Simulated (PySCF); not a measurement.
## Quadrupolar nuclei of `C/C(=C/Cl)C(=O)Cl` in NMR

Compound: C₄H₄Cl₂O.
Geometry (GFN2-xTB, Å), atoms numbered from 1 in this order:
```xyz
11
C4H4Cl2O angstrom
C     -1.0659   -0.6171   -0.5507
C      0.1404   -0.0075    0.0929
C      1.0535   -0.7868    0.6981
Cl     2.4721   -0.2489    1.4548
C      0.3221    1.4444    0.0559
O      1.1506    2.0994    0.6028
Cl    -0.8786    2.2732   -0.9591
H     -1.0647   -0.4161   -1.6198
H     -1.9734   -0.1864   -0.1332
H     -1.0791   -1.6911   -0.3927
H      0.9284   -1.8605    0.7250
```

Computed at PBE0/pcSseg-1 (PySCF, non-relativistic):

```csv
atom,environment,nucleus,spin I,Q (b),CQ = χzz (MHz),η
Cl4,vinyl chlorine,35Cl,3/2,-0.0817,-74.823,0.318
O6,carbonyl oxygen,17O,5/2,-0.0256,9.698,0.411
Cl7,chlorine bonded to C,35Cl,3/2,-0.0817,-61.872,0.323
```

Q: Which field gradients stand behind these couplings (CQ in MHz = 234.96 × Q in b × Vzz in au)?

A: Vxx = −Vzz(1 − η)/2 and Vyy = −Vzz(1 + η)/2, in au:

| atom | Vxx (au) | Vyy (au) | Vzz (au) | Vzz (10²¹ V/m²) |
| --- | --- | --- | --- | --- |
| Cl4 | -1.329 | -2.568 | 3.898 | 37.88 |
| O6 | 0.475 | 1.138 | -1.612 | -15.67 |
| Cl7 | -1.091 | -2.132 | 3.223 | 31.32 |

Q: Give the quadrupolar product PQ = |CQ|√(1 + η²/3), the quadrupolar frequency νQ = 3|CQ|/[2I(2I − 1)] and the Larmor frequency ν0 = |g| × 7.62259 MHz/T × B at 28.2 T, with g(35Cl) = 0.54792, g(17O) = −0.75752.

A: 
```
atom  PQ (MHz)  νQ (MHz)  ν0 (MHz)  νQ/ν0
 Cl4     76.07     37.41    117.78  0.318
  O6     9.968     1.455    162.83  0.009
 Cl7     62.94     30.94    117.78  0.263
```

For Cl4: PQ = 74.82 × 1.0167, νQ = 74.82 × 0.5000, ν0 = 4.1765 MHz/T × 28.2 T.

For Cl4 νQ isn't small against ν0, so the high-field expansions of solid-state NMR fail there at this field.

Q: Second-order quadrupolar shift of the central transition's centre of gravity (half-integer spins, νQ < ν0/10) at 28.2 and 35.2 T.

A: δ = −(3/40)(PQ/ν0)² [I(I + 1) − 3/4]/[I²(2I − 1)²], in ppm:

```json
{"site": "17O at O6", "28.2 T": "-22.5", "35.2 T": "-14.4"}
```

Q: In the extreme-narrowing limit, with isotropic tumbling and one correlation time, the quadrupolar linewidth goes as PQ². What relative widths follow for the 35Cl sites?

A: Cl4 1, Cl7 0.68, with Cl4 as 1.

Solvent, lattice and vibrations would change these gradients. Isolated species at its GFN2-xTB geometry (one conformer only). GFN2-xTB bond lengths can be off by several hundredths of an ångström, more for odd bonds, and the gradients follow them. A larger basis could move these couplings by a tenth or more.

Time and hardware: the PBE0/pcSseg-1 NMR shielding run behind this (11 atoms in its input) took 18 s of wall time on one thread of Arm Neoverse V1, with a peak memory of 0.72 GiB. The host was shared, so the time is rough.
